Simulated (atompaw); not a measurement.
What one change does to a pseudopotential (francium (Fr), PAW (atompaw))

| Item | Value |
| --- | --- |
| Element | Fr (Z = 87) |
| Generator | atompaw 4.2.0.5 |
| Type | PAW |
| Functional | PBE |
| Relativity | scalar-relativistic |
| Frozen core | [Xe] 4f14 5d10 |
| Valence charge | 9 |
| Reference configuration | 6s2 6p6 7s1 7p0 |
| Partial waves | 6s (bound): rc 3.00 bohr; 7s (bound): rc 3.00 bohr; 6p (bound): rc 3.00 bohr; 7p (bound, empty): rc 3.00 bohr; 6d channel at 0.2 Ry: rc 3.00 bohr |
| Local potential | bessel scheme, radius 1.95 bohr |
| Core correction | smooth core density matched at 2.90 bohr |
| Augmentation charge | sinc compensation charge, radius 2.40 bohr; PAW radius 3.00 bohr; waves and projectors: custom polynom vanderbiltortho |

Change: waves 6s (bound); 7s (bound); 6p (bound); 7p (bound); 6d channel at 0.2 Ry; augmentation sinc compensation charge, radius 2.40 bohr; PAW radius 3.00 bohr; waves and projectors: bloechl.

Cutoffs: the cutoffs (Ry, on a coarse ladder) from which the occupation-weighted sum of valence levels, in a spherical-Bessel basis at the reference potential, stays within 10 and 1 mRy of its value at 400 Ry; they do not see the model core or the augmentation charge, which bear on the density cutoff.

**Question.** What does the change do?

**Answer.** The potential gets harder (8 Ry and 15 Ry → 10 Ry and 18 Ry); the range in which the s phases agree narrows (upper end 3.9 → 2.7); neither file shows a bound ghost.

| quantity | base | changed |
| --- | --- | --- |
| cutoff, loose | 8 Ry | 10 Ry |
| cutoff, tight | 15 Ry | 18 Ry |
| loose cutoff by channel (10 mRy a level) | s 6 Ry, p 6 Ry | s 8 Ry, p 8 Ry |
| bound ghosts | none | none |
| s: phases at 3.00 bohr within 0.05 rad from the reference energy up to (Ry; the scan ends near 5) | 3.9 | 2.7 |
| p: phases at 3.00 bohr within 0.05 rad from the reference energy up to (Ry; the scan ends near 5) | 2.2 | 2.1 |
| d: phases at 3.00 bohr within 0.05 rad from the reference energy up to (Ry; the scan ends near 5) | 2.4 | 2.3 |
| lowest overlap eigenvalue by channel | s 0.40, p 0.80, d 0.96 | s 0.39, p 0.56, d 0.87 |

 The cutoffs see the waves, projectors and local potential, not the compensation charge or the core.

Two timed runs behind this needed 1.7 min of wall time each, on one thread (processor not recorded).
